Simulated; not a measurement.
Gas-phase electronic energies from the program, PBE0-D4/def2-TZVP geometries. CCSD(T)/CBS is the MP2 limit (def2-TZVPP, def2-QZVPP) plus CCSD(T) − MP2 in def2-TZVPP, frozen cores. Double bonds are as drawn, so ΔE can hold a change between cis and trans. DFT in def2-TZVPP. Each species was taken in one conformer, which may not be the lowest.

`C[SiH2][SiH](C)F` + `[SiH3]/C=C\CCl` → `C[SiH2]/C=C/[SiH3]` + `C[SiH](F)CCl`  (redistribution)

CCSD(T)/CBS gives -42.9 kJ/mol.

Problem. Another level gave -47.4 kJ/mol. Which?
A. HF/def2-TZVPP
B. r2SCAN-D4/def2-TZVPP
C. PBE/def2-TZVPP
D. PBE0-D4/def2-TZVPP

Solution. A. HF/def2-TZVPP -47.4, PBE0-D4 -30.3, r2SCAN-D4 -37.4, PBE -25.9 kJ/mol.

Largest T1 diagnostic among the species: 0.011.

From PBE to PBE0 (25 % exact exchange), in def2-TZVPP and without D4, ΔE moves by −4.6 kJ/mol.

CCSD(T)/CBS has its own doubt, a few kJ/mol and more with outer-core shells, so smaller differences from it don't rank the levels.

Wall times of runs on species here (11 to 15 atoms): PBE0-D4/def2-TZVPP single point (4 runs), 1.9 to 3.6 s each; CCSD(T)/def2-TZVPP single point (4 runs), 2.6 to 6.1 min each. They ran on 4 threads of various AMD EPYC, Arm Neoverse and Intel Xeon processors. The hosts were shared, and the program was a development build.
